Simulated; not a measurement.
Geometry (Å), basis def2-TZVP:
```xyz
4

S     -0.80303    -0.00701     0.60179
S      0.81074     0.03367    -0.59641
H     -1.71899     0.01727    -0.39210
H      1.72662     0.00881     0.39763
```

Output of a run of the program:

```
WARN dft: RAYON_NUM_THREADS=1 ignored (pool sized by the plan → 1); use --threads N
Functional definition: B3LYP
integrals: 0.02 GiB planned
630 factors; their error is unknown
mean field: 0.28 GiB planned
mean field evaluation 1: about -21694.7781 eV, gradient 1.7e1 eV
mean field evaluation 2: about -21695.1255 eV, gradient 1.5e1 eV
mean field evaluation 4: about -21696.1525 eV, gradient 4.4e-1 eV
mean field evaluation 8: about -21696.1888 eV, gradient 1.2e-2 eV
mean field -21696.18880170 eV, -797.3202322575 hartree, gradient 4.1e-5 eV, S^2 0.755184; 0 other end points of the search recorded, 0 dependent functions left out
the calculation of the forces begins
reference -21696.18900136 eV, -797.3202395948 hartree; 17, 16 occupied and 69, 70 virtual orbitals, 630 factors
relax step   1: F+E_penalty+E_count = -21696.32428953 eV  Δ(F+E_penalty+E_count) = +0.000e0 eV  max|allowed force component| = 3.301e-1 eV/Å  Δτ_max = 0.0000 Å  (27 SCF iters, accepted)
these checks for a lower state are left out or cut short: starts, cluster_reference, orbital_swaps, neighbouring_geometries, increment
integrals: 0.02 GiB planned
630 factors; their error is unknown
mean field: 0.28 GiB planned
mean field evaluation 16: about -21696.1303 eV, gradient 1.9e-2 eV
mean field -21696.16469940 eV, -797.3193465142 hartree, gradient 2.2e-5 eV, S^2 0.755180; 0 other end points of the search recorded, 0 dependent functions left out
the calculation of the forces begins
reference -21696.16489830 eV, -797.3193538239 hartree; 17, 16 occupied and 69, 70 virtual orbitals, 630 factors
relax step   2: F+E_penalty+E_count = -21696.30142913 eV  Δ(F+E_penalty+E_count) = +2.286e-2 eV  max|allowed force component| = 5.036e-1 eV/Å  Δτ_max = 0.0861 Å  (30 SCF iters, rejected (line search))
these checks for a lower state are left out or cut short: starts, cluster_reference, orbital_swaps, neighbouring_geometries, increment
integrals: 0.02 GiB planned
630 factors; their error is unknown
mean field: 0.28 GiB planned
mean field -21696.19876530 eV, -797.3205984132 hartree, gradient 2.2e-5 eV, S^2 0.755181; 0 other end points of the search recorded, 0 dependent functions left out
the calculation of the forces begins
reference -21696.19896512 eV, -797.3206057563 hartree; 17, 16 occupied and 69, 70 virtual orbitals, 630 factors
relax step   3: F+E_penalty+E_count = -21696.33471721 eV  Δ(F+E_penalty+E_count) = -1.043e-2 eV  max|allowed force component| = 5.326e-2 eV/Å  Δτ_max = 0.0303 Å  (30 SCF iters, accepted)
these checks for a lower state are left out or cut short: starts, cluster_reference, orbital_swaps, neighbouring_geometries, increment
integrals: 0.02 GiB planned
630 factors; their error is unknown
mean field: 0.28 GiB planned
mean field evaluation 32: about -21696.1988 eV, gradient 9.9e-5 eV
mean field -21696.19884978 eV, -797.3206015176 hartree, gradient 1.4e-5 eV, S^2 0.755183; 0 other end points of the search recorded, 0 dependent functions left out
the calculation of the forces begins
reference -21696.19904957 eV, -797.3206088599 hartree; 17, 16 occupied and 69, 70 virtual orbitals, 630 factors
relax step   4: F+E_penalty+E_count = -21696.33481058 eV  Δ(F+E_penalty+E_count) = -9.337e-5 eV  max|allowed force component| = 2.057e-2 eV/Å  Δτ_max = 0.0011 Å  (25 SCF iters, accepted)
these checks for a lower state are left out or cut short: starts, cluster_reference, orbital_swaps, neighbouring_geometries, increment
integrals: 0.02 GiB planned
630 factors; their error is unknown
mean field: 0.28 GiB planned
mean field -21696.19887542 eV, -797.3206024600 hartree, gradient 4.1e-5 eV, S^2 0.755183; 0 other end points of the search recorded, 0 dependent functions left out
the calculation of the forces begins
reference -21696.19907523 eV, -797.3206098028 hartree; 17, 16 occupied and 69, 70 virtual orbitals, 630 factors
relax step   5: F+E_penalty+E_count = -21696.33482691 eV  Δ(F+E_penalty+E_count) = -1.633e-5 eV  max|allowed force component| = 7.276e-3 eV/Å  Δτ_max = 0.0007 Å  (22 SCF iters, accepted)
these checks for a lower state are left out or cut short: starts, cluster_reference, orbital_swaps, neighbouring_geometries, increment
integrals: 0.02 GiB planned
630 factors; their error is unknown
mean field: 0.28 GiB planned
mean field -21696.19888139 eV, -797.3206026792 hartree, gradient 2.5e-5 eV, S^2 0.755183; 0 other end points of the search recorded, 0 dependent functions left out
the calculation of the forces begins
reference -21696.19908120 eV, -797.3206100222 hartree; 17, 16 occupied and 69, 70 virtual orbitals, 630 factors
relax step   6: F+E_penalty+E_count = -21696.33482871 eV  Δ(F+E_penalty+E_count) = -1.798e-6 eV  max|allowed force component| = 1.050e-4 eV/Å  Δτ_max = 0.0002 Å  (21 SCF iters, accepted)
integrals: 0.02 GiB planned
630 factors; their error is unknown
mean field: 0.28 GiB planned
mean field -21696.19888139 eV, -797.3206026792 hartree, gradient 2.5e-5 eV, S^2 0.755183; 1 other end points of the search recorded, 0 dependent functions left out
the calculation of the forces begins
reference -21696.19908120 eV, -797.3206100222 hartree; 17, 16 occupied and 69, 70 virtual orbitals, 630 factors
Total energy: -21696.33502852 eV, -797.3256059942 hartree
Atom 0 at    -0.790244    -0.007517     0.616261 Å, force     0.000105     0.000005     0.000007 eV/Å
Atom 1 at     0.797909     0.033882    -0.610804 Å, force    -0.000073     0.000004     0.000014 eV/Å
Atom 2 at    -1.690399     0.017677    -0.397155 Å, force    -0.000062    -0.000004    -0.000052 eV/Å
Atom 3 at     1.698068     0.008698     0.402610 Å, force     0.000030    -0.000006     0.000031 eV/Å
Dipole moment:     0.000001     0.000001     0.000000 e Å
```

Problem. Write an input that produces this run.

Solution. One answer among several that fit: 
Input:
```yaml
crystal:
  periodic: [false, false, false]
  atoms:
    - {symbol: S, position_ang: [-0.80303225, -0.00700915, 0.60179391]}
    - {symbol: S, position_ang: [0.81073904, 0.03367167, -0.59640871]}
    - {symbol: H, position_ang: [-1.71899291, 0.01726934, -0.39209862]}
    - {symbol: H, position_ang: [1.72662100, 0.00880896, 0.39762581]}
basis:
  gaussian:
    orbitals: def2-TZVP
hamiltonian:
  xc: b3lyp
  dispersion: d3bj
total_charge: 1
magnetization: {spin_polarized: true, initial_magnetization: 1}
relax: {f_tol: 0.002, max_steps: 150}
```
